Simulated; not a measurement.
System: CH$_{2}$O$_{3}$Si, charge 0, singlet. CH2O3Si (1,3,2-dioxasiletan-4-one, SMILES O=C1O[SiH2]O1).
B3LYP-D3(BJ)/def2-TZVP minimum from the program:
```
Si
O 1 1.6907
C 2 1.3860 1 88.58
O 3 1.1775 2 128.49 1 -180.00
O 3 1.3860 4 128.49 2 180.00
H 1 1.4690 2 114.85 3 112.80
H 1 1.4690 6 113.54 2 -135.00
```
Charge 0, spin multiplicity 1.

Atomisation energy term by term, kcal/mol (programs: the program). UHF or UKS for unpaired electrons; spin-orbit terms are left out. Cores are frozen in correlated methods. Rows without X2C or -DK are non-relativistic. CBS(X,Y): correlation extrapolated as X^-3, Hartree-Fock from the larger set. A bracket is a step between two methods taken in the basis named. 'core' is core correlation in cc-pwCVTZ (1s frozen past Ne), 'X2C' scalar relativity in cc-pVTZ-DK, both at CCSD(T). Where a partner has so few electrons that a lower coupled-cluster level is exact, that level stands in.

```json
[
 {"term": "Hartree-Fock", "basis": "cc-pV(Q+d)Z", "kcal/mol": "484.06"},
 {"term": "CCSD correlation", "basis": "CBS(cc-pV(T+d)Z,cc-pV(Q+d)Z)", "kcal/mol": "224.27"},
 {"term": "(T)", "basis": "CBS(cc-pV(T+d)Z,cc-pV(Q+d)Z)", "kcal/mol": "19.70"},
 {"term": "CCSDT(Q) - CCSD(T)", "basis": "cc-pV(D+d)Z", "kcal/mol": "1.16"},
 {"term": "core correlation", "basis": "cc-pwCVTZ", "kcal/mol": "1.86"},
 {"term": "scalar relativity", "basis": "X2C, cc-pVTZ-DK", "kcal/mol": "-1.54"},
 {"term": "minus zero-point energy", "basis": "B3LYP-D3(BJ)/def2-TZVP, harmonic", "kcal/mol": "-22.00"},
 {"term": "sum: D0", "basis": "", "kcal/mol": "707.5"}
]
```
